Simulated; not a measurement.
Values are calculated unless marked as measured or tabulated.
All-electron atom: Bk II in [Rn] 5f9 7s1 (the NIST ground configuration). Level of theory: Dirac Kohn-Sham, PBEsol, spin-unpolarised, spherical densities, finite nucleus; open shells fill j = l - 1/2 first; Fermi nuclear charge, rms radius 5.82 fm (estimated from 0.836 A^(1/3) + 0.57 fm) (a radial shooting solver on a logarithmic mesh with Libxc functionals).

Unscreened Slater integrals over Kohn-Sham orbitals (hartree). Large and small components are both included.

| integral | value |
|---|---|
| F0(5f7/2,5f7/2) | 0.72541 |
| F2(5f7/2,5f7/2) | 0.35057 |
| F4(5f7/2,5f7/2) | 0.22607 |
| F6(5f7/2,5f7/2) | 0.16502 |
| F0(5f7/2,7s1/2) | 0.31379 |
| G3(5f7/2,7s1/2) | 0.020877 |
| F0(5f7/2,5f5/2) | 0.73894 |
| F2(5f7/2,5f5/2) | 0.35797 |
| F4(5f7/2,5f5/2) | 0.23113 |
| G2(5f7/2,5f5/2) | 0.35745 |
| G4(5f7/2,5f5/2) | 0.23086 |
| G6(5f7/2,5f5/2) | 0.16864 |
| F0(5f7/2,6p3/2) | 0.57538 |
| F2(5f7/2,6p3/2) | 0.24948 |
| G2(5f7/2,6p3/2) | 0.16736 |
| G4(5f7/2,6p3/2) | 0.12171 |
| F0(7s1/2,7s1/2) | 0.24921 |
| F0(7s1/2,5f5/2) | 0.31493 |
| G3(7s1/2,5f5/2) | 0.019049 |
| F0(7s1/2,6p3/2) | 0.30373 |
| G1(7s1/2,6p3/2) | 0.038731 |
| F0(5f5/2,5f5/2) | 0.75309 |
| F2(5f5/2,5f5/2) | 0.36609 |
| F4(5f5/2,5f5/2) | 0.23676 |
| F0(5f5/2,6p3/2) | 0.58177 |
| F2(5f5/2,6p3/2) | 0.24794 |
| G2(5f5/2,6p3/2) | 0.16056 |
| G4(5f5/2,6p3/2) | 0.11768 |
| F0(6p3/2,6p3/2) | 0.51115 |
| F2(6p3/2,6p3/2) | 0.27799 |

Time and hardware: the calculation behind this took 0.29 s (wall time) on one thread (processor not recorded).
